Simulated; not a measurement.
`CC[NH][SnH3]` + H₂Se → `[SeH][SnH3]` + `CCN`  (ligand exchange at the Sn–N bond)

Calculated with an electronic-structure code (gas phase, PBE0-D4/def2-TZVP geometries, no zero-point term in ΔE). CBS: MP2 limit from def2 TZ/QZ plus the TZ coupled-cluster correction, frozen cores. DFT in def2-TZVPP. Elements past krypton have def2 core potentials. For Se, Sn outer-core shells are correlated without core-valence functions, which leaves a few kJ/mol of doubt a bond. Scalar relativity is left out up to krypton. Each species was taken in one conformer, which may not be the lowest.

`CC[NH][SnH3]`:

Z-matrix (Å, degrees):
```
C
C 1 1.517
H 1 1.093 2 111.1
H 1 1.092 2 110.5 3 -120.9
H 1 1.094 2 110.7 3 119.6
N 2 1.454 1 111.1 3 178.4
H 2 1.103 1 109.0 3 -55.9
H 2 1.096 1 109.0 3 59.4
Sn 6 2.028 2 118.5 1 -170.3
H 6 1.013 2 110.5 1 57.7
H 9 1.706 6 105.8 2 64.3
H 9 1.718 6 112.2 2 -54.9
H 9 1.705 6 106.4 2 -176.0
```

H₂Se:

Z-matrix (Å, degrees):
```
Se
H 1 1.467
H 1 1.467 2 91.2
```

`[SeH][SnH3]`:

```xyz
6

Se    1.791   -0.468    0.638
Sn   -0.563    0.282    0.076
H     1.940   -1.159   -0.649
H    -1.079    1.162    1.438
H    -1.553   -1.081   -0.187
H    -0.536    1.264   -1.317
```

`CCN`:

Cartesian coordinates in Å:
```
C 0.160 -1.061 -0.006
C 0.167 0.370 0.510
N -0.383 1.370 -0.392
H 0.588 -1.752 0.725
H 0.743 -1.146 -0.928
H -0.859 -1.393 -0.225
H 1.191 0.668 0.754
H -0.392 0.425 1.449
H -1.344 1.146 -0.620
H 0.128 1.373 -1.267
```

CCSD(T)/CBS gives -87.4 kJ/mol.

Problem. Another level gave -97.5 kJ/mol. Which?
A. PBE0/def2-TZVPP
B. BLYP/def2-TZVPP
C. CCSD/def2-TZVPP
D. RPA@PBE/def2-TZVPP

Solution. A. PBE0 -97.5, BLYP -90.4, CCSD/def2-TZVPP -83.6, RPA@PBE/def2-TZVPP -75.0 kJ/mol.

Largest T1 diagnostic among the species: 0.012.

The D4 term adds +4.3 kJ/mol with B3LYP and +2.6 kJ/mol with PBE0; it sums over pairs of atoms, weighted by their polarisabilities, and B3LYP, whose exchange is more repulsive, gets the larger term. Leaving LDA and LC-ωPBE aside and taking each functional with its dispersion term where it has one, the values, not all of them listed here, spread over 11.3 kJ/mol, from r2SCAN0-D4 to BLYP-D4. LDA lies +5.8 kJ/mol from PBE without D4.

B3LYP here is the variant with VWN-RPA as its local correlation; programs differ in this.

CCSD(T)/CBS has its own doubt, a few kJ/mol and more with outer-core shells, so smaller differences from it don't rank the levels.

Wall times of runs on species here (3 to 13 atoms): BLYP-D4/def2-TZVPP single point (4 runs), 0.5 to 2.5 s each; PBE0-D4/def2-TZVPP single point (4 runs), 0.56 to 3.5 s each; LC-wPBE/def2-TZVPP single point (2 runs), 0.72 to 3.2 s each; PBE0-D4/def2-TZVP relaxation (4 runs), 3.7 to 32 s each; CCSD(T)/def2-TZVPP single point (4 runs), 1.4 s to 5.7 min each; PBE0-D4/def2-TZVP vibrational analysis (4 runs), 4.5 s to 3.5 min each. They ran on 2 to 4 threads of AMD EPYC 7R13 or Arm Neoverse V2 (where recorded). Some hosts were shared with other jobs. The program was a development build.
